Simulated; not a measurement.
Results of a calculation; reference values are marked as such.
Task: These are the eigenvalues of the occupied orbitals of an atom or ion with whole-number occupations (hartree). Code: a radial shooting solver on a logarithmic mesh with Libxc functionals. Model: scalar-relativistic Kohn-Sham, r2SCAN, spin-polarised, spherical densities, finite nucleus; meta-GGA in the generalised Kohn-Sham scheme; Fermi nuclear charge, rms radius of each element as measured or else 0.836 A^(1/3) + 0.57 fm.

| orbital | eigenvalue |
|---|---|
| 1s | -4286.612 |
| 2s | -820.5421 |
| 2p | -685.7470 |
| 3s | -223.5627 |
| 3p | -185.9789 |
| 3d | -153.2608 |
| 4s | -72.61477 |
| 4p | -60.22385 |
| 4d | -47.68268 |
| 4f | -34.44843 |
| 5s | -30.82656 |
| 5p | -26.56533 |

Which element is it, and in what charge state? The configuration may be excited. Open shells, if any, are filled with parallel spins first.

Result: Z = 92, uranium, charge +24: U24+ in [Xe] 4f14. The list shows which subshells hold electrons but not how many an open one holds; the 1s level, -4286.6 hartree, gives Z - s = 92.6 by -(Z - s)^2/2, which with screening and relativity narrows Z to a few neighbours, and the depths of the outer levels then fix element, charge and occupations together.

Time and hardware: the calculation behind this took 0.24 s (wall time) on one thread (processor not recorded).
